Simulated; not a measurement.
Reactions of CH$_{7}$FN$_{2}$Si, SMILES `NC[SiH](N)F`.

Program: an electronic-structure code. Geometries: PBE0-D4/def2-TZVP. ΔE: electronic, gas phase. CBS: MP2 limit from def2 TZ/QZ plus the TZ coupled-cluster correction, frozen cores. This one scheme is used for every species. DFT in def2-TZVPP. Elements past krypton have def2 core potentials. For Sn outer-core shells are correlated without core-valence functions, which leaves a few kJ/mol of doubt a bond. One conformer a species, not always the lowest.

| reaction | CCSD(T)/CBS(def2) (eV) |
| --- | --- |
| `NC[SiH](N)F` + H–F → `N[SiH](F)CF` + NH₃ | 0.29 |
| `NC[SiH](N)F` + `[OH][SnH3]` → `N[SiH](F)[O][SnH3]` + CH₃NH₂ | -1.50 |
| `NC[SiH](N)F` + `OCF` → `N[SiH](F)OCF` + CH₃NH₂ | -1.16 |
| `NC[SiH](N)F` + `CBS` → `CBSCN` + `N[SiH2]F` | 0.30 |
| `NC[SiH](N)F` + HCl → `N[SiH](F)CCl` + NH₃ | ? |
| `NC[SiH](N)F` + `N[SiH](Cl)Cl` → `N[SiH](F)[Si](N)(Cl)Cl` + CH₃NH₂ | 0.06 |
| `NC[SiH](N)F` + `N[SiH2]S` → `N[SiH2]S[SiH](N)F` + CH₃NH₂ | ? |
| `NC[SiH](N)F` + `N[SiH](N)Cl` → `N[Si@H](F)N[Si@@H](N)Cl` + CH₃NH₂ | -0.83 |
| `NC[SiH](N)F` + `OCF` → `NCOCF` + `N[SiH2]F` | ? |
| `NC[SiH](N)F` + PH₃ → `N[SiH](F)P` + CH₃NH₂ | -0.23 |

(1) Fill in the missing values. (An estimate is asked.)

Largest T1 diagnostic: 0.014, for `[OH][SnH3]`.

## Answers

(1) The program gave: `NC[SiH](N)F` + HCl → `N[SiH](F)CCl` + NH₃: -0.17 eV; `NC[SiH](N)F` + `N[SiH2]S` → `N[SiH2]S[SiH](N)F` + CH₃NH₂: -0.83 eV; `NC[SiH](N)F` + `OCF` → `NCOCF` + `N[SiH2]F`: +0.44 eV.

Wall-clock times of runs on species here (2 to 14 atoms): PBE0-D4/def2-TZVPP single point (23 runs), 0.15 to 8.1 s each on 2 to 4 threads, plus one NVIDIA H100 GPU for 3 of the runs; PBE0-D4/def2-TZVP vibrational analysis (15 runs), 1.2 s to 3.6 min each on 2 to 4 threads. They ran on various AMD EPYC, Arm Neoverse and Intel Xeon processors (where recorded). Some hosts and some GPUs were shared, and the program was a development build.
